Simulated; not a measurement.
Reactions of `NC[SiH2]Cl`.

Program: an electronic-structure code. Geometries: PBE0-D4/def2-TZVP. ΔE: electronic, gas phase. CCSD(T)/CBS adds triple-zeta CCSD(T) − MP2 to the extrapolated MP2 energy (def2 sets, frozen cores). This one scheme is used for every species, atoms too. Functionals use def2-TZVPP. B3LYP here is the variant with VWN-RPA as its local correlation; programs differ in this. Open shells (•) are unrestricted, without spin–orbit coupling. Spin–orbit coupling would lower the free atoms: a little for C, Cl, Si. def2 core potentials past Kr. For Ga, Ge, I outer-core shells are correlated without core-valence functions, so the limit isn't a true one: a few kJ/mol of doubt a bond, and 10 to 20 or more in all where bonds break to atoms. Scalar relativity is left out up to krypton. Each species was taken in one conformer, which may not be the lowest.

| reaction | B3LYP-D4 (kJ/mol) | HF/CBS(def2) (kJ/mol) | CCSD(T)/CBS(def2) (kJ/mol) |
| --- | --- | --- | --- |
| `NC[SiH2]Cl` + `C[O][Ga]([OH])[Cl]` → `NC[SiH2]O` + `C[O][Ga]([Cl])[Cl]` | -52 | -60 | -49 |
| `NC[SiH2]Cl` + `O[SiH2]S` → `O[SiH2]S[SiH2]Cl` + CH₃NH₂ | -73 | -68 | -73 |
| `NC[SiH2]Cl` + H₂O → `NC[SiH2]O` + HCl | 6 | 3 | 9 |
| `NC[SiH2]Cl` + `C=C(F)CS` → `NC[SiH2]S` + `C=C(F)CCl` | 58 | 62 | 59 |
| `NC[SiH2]Cl` → C• + Cl• + 6 H• + N• + Si• | 3376 | 2451 | 3379 |
| `NC[SiH2]Cl` + `CC(C)=CCl` → `NC[SiH](Cl)Cl` + `C=C(C)C` | -155 | -161 | -157 |
| `NC[SiH2]Cl` + `[NH2][AlH2]` → `NC[SiH2][NH][AlH2]` + HCl | 48 | 50 | 46 |
| `NC[SiH2]Cl` + CH₃NH₂ → `CN[SiH2]CN` + HCl | 52 | 62 | 53 |
| `NC[SiH2]Cl` + `C=[C](S)[GeH3]` → `NC[SiH2][GeH3]` + `C=C(S)Cl` | 132 | 157 | 140 |
| `NC[SiH2]Cl` + `CC(I)CF` → `NC[SiH](Cl)I` + `CCCF` | -127 | -136 | -126 |

Largest T1 diagnostic: 0.013, for `C[O][Ga]([OH])[Cl]`.

Wall times of runs on species here (2 to 15 atoms): PBE0-D4/def2-TZVPP single point (24 runs), 0.2 to 12 s each; PBE0-D4/def2-TZVP vibrational analysis (14 runs), 0.8 s to 6.2 min each. They ran on 2 to 4 threads of various AMD EPYC, Arm Neoverse and Intel Xeon processors (where recorded). Some hosts were shared with other jobs. The program was a development build.
